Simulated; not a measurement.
Reactions of CH₈AlSbSi (`[CH3][AlH][SiH2][SbH2]`).

Gas-phase electronic energies from the program, PBE0-D4/def2-TZVP geometries. CBS: MP2 limit from def2 TZ/QZ plus the TZ coupled-cluster correction, frozen cores. This one scheme is used for every species. def2 core potentials past Kr. For Ga, Ge, Sb outer-core shells are correlated without core-valence functions, which leaves a few kJ/mol of doubt a bond. Scalar relativity is left out up to krypton. Each species was taken in one conformer, which may not be the lowest.

**Question.** Order these by ΔE at CCSD(T)/CBS, lowest first. (An estimate is asked.)
A. `[CH3][AlH][SiH2][SbH2]` + `[OH][GaH2]` → `[GaH2][O][SbH2]` + `[CH3][AlH][SiH3]`
B. `[CH3][AlH][SiH2][SbH2]` + `[NH2][GeH3]` → `N[SiH2][SbH2]` + `[CH3][AlH][GeH3]`
C. `[CH3][AlH][SiH2][SbH2]` + H₂O → `[CH3][AlH][OH]` + `[SiH3][SbH2]`
D. `[CH3][AlH][SiH2][SbH2]` + HCl → `[CH3][AlH][Cl]` + `[SiH3][SbH2]`
E. `[CH3][AlH][SiH2][SbH2]` + `F[SiH2]CS` → `SC[SiH2][SbH2]` + `[CH3][AlH][SiH2]F`

**Answer.** D (-143.4 kJ/mol), C (-111.6 kJ/mol), B (-41.8 kJ/mol), E (+43.6 kJ/mol), A (+59.3 kJ/mol).

Largest T1 diagnostic: 0.016, for `[GaH2][O][SbH2]`.

Wall times of runs on species here (2 to 12 atoms): PBE0-D4/def2-TZVP relaxation (15 runs), 0.65 s to 2 min each; PBE0-D4/def2-TZVP vibrational analysis (14 runs), 0.8 s to 3.7 min each. They ran on 2 to 4 threads of various AMD EPYC, Arm Neoverse and Intel Xeon processors (where recorded). Some hosts were shared, so the times are rough. The program was a development build.
